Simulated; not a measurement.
Results of a calculation; reference values are marked as such.
Problem. The mean radii <r> (bohr) of the occupied orbitals of an atom or ion are listed with their occupations. Level of theory: scalar-relativistic Kohn-Sham, LDA (Slater exchange, Perdew-Wang correlation), spin-polarised, spherical densities, point nucleus (a radial shooting solver on a logarithmic mesh with Libxc functionals).

orbital  occ.      <r>
1s up       1  0.01045
1s down     1  0.01045
2s up       1  0.04389
2s down     1  0.04389
2p up       3  0.04360
2p down     3  0.04360
3s up       1   0.1143
3s down     1   0.1143
3p up       3   0.1232
3p down     3   0.1232
3d up       5   0.1133
3d down     5   0.1133
4s up       1   0.2443
4s down     1   0.2443
4p up       3   0.2722
4p down     3   0.2722
4d up       5   0.2810
4d down     5   0.2810
4f up       7   0.2680
4f down     7   0.2680
5s up       1   0.4857
5s down     1   0.4857
5p up       3   0.5601
5p down     3   0.5600
5d up       5   0.6372
5d down     5   0.6367
6s up       1    1.023
6s down     1    1.017
6p up       3    1.293
6p down     3    1.279
5f up       7   0.8040
5f down     7   0.7980
7s up       1    2.523
6d up       5    1.920
7p up       1    3.550

Name the element and its charge. Open shells, if any, are filled with parallel spins first.

Solution. Z = 108, hassium, charge +1: Hs+ in [Rn] 5f14 6d5 7s1 7p1. The 1s radius gives Z: for a bare nucleus <r> = (2 gamma + 1)/(2Z) with gamma = sqrt(1 - (Z/c)^2), 0.01033 bohr for Z = 108, and screening makes it slightly larger (0.01045 here). The occupations add up to 107, and the charge is Z minus that.

The run behind this took 0.44 s of wall time on one thread (processor not recorded).
